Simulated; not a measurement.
A set of 12 reactions (ligand exchange), with CCSD(T)/CBS values in kJ/mol:

| reaction | ΔE |
| --- | --- |
| `[NH2][AlH][SeH]` + PH₃ → `P[SeH]` + `[NH2][AlH2]` | 109.2 |
| `B[SiH2]OCC` + `CCN` → `BNCC` + `CCO[SiH3]` | -184.3 |
| `C=C(Br)BC` + PH₃ → `CBP` + `C=CBr` | 8.7 |
| `F[SiH2][InH2]` + `N=C=O` → `O=C=[N][InH2]` + `F[SiH3]` | -70.3 |
| `CO[SiH](N)[SiH3]` + CH₃SH → `CS[SiH](N)[SiH3]` + CH₃OH | 35.1 |
| `[SiH3][AlH][Cl]` + `C=C=C(N)F` → `C=C=C(F)N[SiH3]` + `[AlH2][Cl]` | -43.2 |
| `CB(C)C[SiH3]` + `[CH2]1[NH][AlH]1` → `[SiH3][N]1[CH2][AlH]1` + `CB(C)C` | -57.1 |
| `[F][GaH][CH2]S` + `C[SeH]` → `C[Se][GaH][F]` + CH₃SH | -112.4 |
| `[F][Ga]([F])[O][SiH3]` + H₂S → `[F][Ga]([F])[SH]` + `O[SiH3]` | -27.3 |
| `B[SiH2]OCC` + `OB[SiH2][AlH2]` → `BOB[SiH2][AlH2]` + `CCO[SiH3]` | -139.7 |
| `C=CC[O][AlH2]` + `[SiH3]N[SiH3]` → `[AlH2][N]([SiH3])[SiH3]` + `C=CCO` | 28.0 |
| `[SiH3][SiH2][N]1[CH2][AlH]1` + `N=C(F)F` → `FC(F)=N[SiH3]` + `[SiH3][N]1[CH2][AlH]1` | -49.9 |

Isolated molecules relaxed with PBE0-D4/def2-TZVP; ΔE leaves out vibrations. CBS: MP2 limit from def2 TZ/QZ plus the TZ coupled-cluster correction, frozen cores. This one scheme is used for every species. DFT in def2-TZVPP. B3LYP here is the variant with VWN-RPA as its local correlation; programs differ in this. def2 core potentials past Kr. For Br, Ga, In, Se outer-core shells are correlated without core-valence functions, which leaves a few kJ/mol of doubt a bond. Scalar relativity is left out up to krypton. Each species was taken in one conformer, which may not be the lowest. Close contacts that the SMILES don't draw, and that count in the energies: S···Ga 2.77 Å in `[F][GaH][CH2]S`.

**Question.** Give the mean, mean absolute and largest difference (level minus CCSD(T)/CBS, kJ/mol) for: PBE0-D4, B3LYP-D4, PBE, r2SCAN, B3LYP, HF/def2-TZVPP, MP2/def2-TZVPP, SCS-MP2/def2-TZVPP, CCSD/def2-TZVPP, HF/def2-QZVPP, MP2/def2-QZVPP, SCS-MP2/def2-QZVPP, HF/CBS(def2), CCSD/CBS(def2). (Best estimate.)

**Answer.** Computed: 
```json
{"level": "PBE0-D4", "mean": "2.4", "mean absolute": "7.9", "largest": "20.3"}
{"level": "B3LYP-D4", "mean": "-0.9", "mean absolute": "4.3", "largest": "9.9"}
{"level": "PBE", "mean": "3.3", "mean absolute": "10.0", "largest": "26.9"}
{"level": "r2SCAN", "mean": "0.5", "mean absolute": "4.0", "largest": "12.6"}
{"level": "B3LYP", "mean": "-0.7", "mean absolute": "7.0", "largest": "12.3"}
{"level": "HF/def2-TZVPP", "mean": "-3.5", "mean absolute": "11.9", "largest": "-21.3"}
{"level": "MP2/def2-TZVPP", "mean": "-2.7", "mean absolute": "4.6", "largest": "-9.8"}
{"level": "SCS-MP2/def2-TZVPP", "mean": "-2.4", "mean absolute": "6.2", "largest": "-11.9"}
{"level": "CCSD/def2-TZVPP", "mean": "1.6", "mean absolute": "2.5", "largest": "8.5"}
{"level": "HF/def2-QZVPP", "mean": "-3.8", "mean absolute": "12.5", "largest": "-22.8"}
{"level": "MP2/def2-QZVPP", "mean": "-3.6", "mean absolute": "4.6", "largest": "-11.1"}
{"level": "SCS-MP2/def2-QZVPP", "mean": "-3.2", "mean absolute": "6.1", "largest": "-12.8"}
{"level": "HF/CBS(def2)", "mean": "-3.9", "mean absolute": "12.6", "largest": "-23.0"}
{"level": "CCSD/CBS(def2)", "mean": "0.2", "mean absolute": "1.5", "largest": "3.0"}
```

The largest T1 diagnostic in the set is 0.018, for `N=C=O` (customary mark 0.02).

CCSD(T)/CBS is a level of theory with its own doubt, and the functionals carry their triple-zeta basis error, so these figures describe this set and don't rank the functionals.

Wall times of runs on species here (3 to 16 atoms): PBE0-D4/def2-TZVPP single point (43 runs), 0.25 to 4.8 s each on 2 to 4 threads, plus one NVIDIA H100 GPU for 2 of the runs; B3LYP-D4/def2-TZVPP single point (43 runs), 0.25 to 7.5 s each on 2 to 4 threads, plus one NVIDIA H100 GPU for 2 of the runs; CCSD(T)/def2-QZVPP single point (9 runs), 4.3 to 87 s each on 2 to 4 threads, plus one NVIDIA H100 GPU for one of the runs; PBE0-D4/def2-TZVP relaxation (43 runs), 0.6 s to 2.9 min each on 2 to 4 threads, plus one NVIDIA H100 GPU for 2 of the runs; CCSD(T)/def2-TZVPP single point (43 runs), 0.3 s to 19 min each on 2 to 4 threads, plus one NVIDIA H100 GPU for 3 of the runs; PBE0-D4/def2-TZVP vibrational analysis (38 runs), 2.9 s to 4.9 min each on 2 to 4 threads. They ran on various AMD EPYC, Arm Neoverse and Intel Xeon processors (where recorded). Some hosts and some GPUs were shared with other jobs. The program was a development build.
